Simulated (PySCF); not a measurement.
Species: [W(SH)(CO)5]-, C5HO5SW (charge -1 and singlet state).
Bonds: W1–S2, W1–C4, W1–C6, W1–C8, W1–C10, W1–C12, C4–O5, C6–O7, C8–O9, C10–O11, C12–O13. Hydrogens: H3 on S2.

The calculation used PBE0-D3(BJ)/def2-SVP geometry optimisation, gas phase, def2 core potentials past Kr (PySCF).

List the bond lengths and angles at this level.

| bond | length (pm) |
| --- | --- |
| W1–S2 | 262.6 |
| W1–C4 | 198.5 |
| W1–C6 and 3 like bonds | 205.5 |
| S2–H3 | 135.2 |
| C4–O5 | 116.5 |
| C6–O7 and 3 like bonds | 115.2 |

Bonds in one row agree within 1 pm and their mean is given. A selection of angles:
| angle | degrees |
| --- | --- |
| S2–W1–C4 | 179.5 |
| S2–W1–C6 | 88.1 |
| C4–W1–C6 | 91.4 |
| C4–W1–C8 | 92.5 |
| C6–W1–C8 | 176.0 |
| C6–W1–C10 | 89.6 |
| W1–S2–H3 | 98.1 |
| W1–C4–O5 | 179.8 |
| W1–C6–O7 | 179.9 |

W1 (tungsten bonded to 5 C and S) is octahedral (the three widest angles are 179.5°, 176.0° and 175.2°, the others run from 87.2° to 92.8°). The 5 C–W bonds span 1.985 Å (W1–C4) to 2.055 Å (W1–C12), a spread of 0.070 Å.

Point group: near Cs, missed by 0.24 Å at most; the miss may be what the optimiser left on a soft mode. Stationary, but not proved a minimum. The geometry's basis has no diffuse functions, a weakness for an anion.

Hardware: one thread of an Intel Xeon at 2.70 GHz, on a shared host. Cost: 7.0 min, 1.2 GiB resident at most. These figures are those of the optimisation.
